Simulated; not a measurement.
The numbers below are computed, except where a source is named.
All-electron atom: Ir in [Xe] 4f14 5d6.5 6s2 6p0.5 (fractional occupations, a model configuration). Level of theory: scalar-relativistic Kohn-Sham, PBEsol, spin-unpolarised, spherical densities, finite nucleus; Fermi nuclear charge, rms radius 5.4032 fm (a radial shooting solver on a logarithmic mesh with Libxc functionals).

Normalised radial functions P(r) = r R(r), r in bohr:

r	6s
0.001053	0.0249
0.001236	0.0279
0.00145	0.0313
0.001688	0.0347
0.001981	0.0386
0.002325	0.0426
0.002728	0.0468
0.003201	0.0511
0.003757	0.0552
0.004409	0.0591
0.005173	0.0623
0.006071	0.0646
0.007124	0.0656
0.008294	0.0648
0.009733	0.0617
0.01142	0.0555
0.0134	0.0458
0.01573	0.0321
0.01846	0.0143
0.02166	-0.0073
0.02542	-0.0316
0.02983	-0.0567
0.03501	-0.0796
0.04108	-0.0961
0.04782	-0.1018
0.05612	-0.0930
0.06586	-0.0661
0.07729	-0.0216
0.0907	0.0350
0.1064	0.0924
0.1249	0.1344
0.1466	0.1440
0.172	0.1095
0.2019	0.0320
0.235	-0.0649
0.2758	-0.1593
0.3236	-0.2074
0.3798	-0.1809
0.4457	-0.0771
0.523	0.0754
0.6137	0.2254
0.7202	0.3173
0.8452	0.3117
0.9918	0.1993
1.164	0.0038
1.355	-0.2163
1.59	-0.4333
1.866	-0.5933
2.19	-0.6729
2.57	-0.6696
3.016	-0.5977
3.539	-0.4818
4.153	-0.3507
4.873	-0.2296
5.719	-0.1344
6.658	-0.0721
7.813	-0.0327
9.169	-0.0127
10.76	-0.0041
12.63	-0.0011
14.82	-0.0002

6s: eigenvalue -7.457 eV, 5 radial nodes at r = 0.0206, 0.0824, 0.213, 0.485, 1.17 bohr, <r> = 2.80 bohr, 90 % of the charge inside 4.16 bohr.

Time and hardware: the calculation behind this took 0.16 s of wall time on one thread (processor not recorded).
